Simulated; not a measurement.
Md50+, 51 electrons, occupied as [Kr] 4d10 4f5 (the NIST ground configuration). All-electron calculation, scalar-relativistic Kohn-Sham, PBE, spin-polarised, spherical densities, finite nucleus; open shells are filled with parallel spins first (spin-orbit coupling, left out, can overturn this in heavy ions); Fermi nuclear charge, rms radius 5.89 fm (estimated from 0.836 A^(1/3) + 0.57 fm). Program: a radial shooting solver on a logarithmic mesh with Libxc functionals.

Radial electron density D(r) = 4 pi r^2 rho(r):

| r (bohr) | D(r) (e/bohr) | spin D(r) |
|---|---|---|
| 0.0006419 | 21.47 | -0.000265 |
| 0.0008225 | 29.09 | -0.000356 |
| 0.001063 | 39.29 | -0.000475 |
| 0.001373 | 52.23 | -0.000622 |
| 0.001759 | 67.54 | -0.000788 |
| 0.002272 | 85.92 | -0.000978 |
| 0.002935 | 105.9 | -0.00117 |
| 0.003761 | 124.9 | -0.00134 |
| 0.004858 | 141.0 | -0.00150 |
| 0.006275 | 150.0 | -0.00168 |
| 0.008042 | 149.5 | -0.00202 |
| 0.01039 | 140.8 | -0.00287 |
| 0.01331 | 131.6 | -0.00461 |
| 0.0172 | 133.3 | -0.00760 |
| 0.02221 | 154.9 | -0.0108 |
| 0.02846 | 186.6 | -0.0101 |
| 0.03677 | 204.1 | 0.00699 |
| 0.0475 | 187.8 | 0.0838 |
| 0.06086 | 163.4 | 0.362 |
| 0.07862 | 172.0 | 1.32 |
| 0.1016 | 194.0 | 3.99 |
| 0.1301 | 164.7 | 9.29 |
| 0.1681 | 108.9 | 16.9 |
| 0.2172 | 105.9 | 22.0 |
| 0.2783 | 109.2 | 19.1 |
| 0.3595 | 61.64 | 9.97 |
| 0.4643 | 15.40 | 2.72 |
| 0.595 | 1.616 | 0.354 |
| 0.7686 | 0.05014 | 0.0150 |
| 0.9929 | 0.0003675 | 0.000157 |

D(r) has 4 maxima, at r = 0.00702, 0.0371, 0.102, 0.253 bohr, and minima at 0.0149, 0.0654, 0.191 bohr, inside which lie 1.82, 10.74, 29.87 electrons.

Run time: the run behind this took 0.21 s of wall time on one thread (processor not recorded).
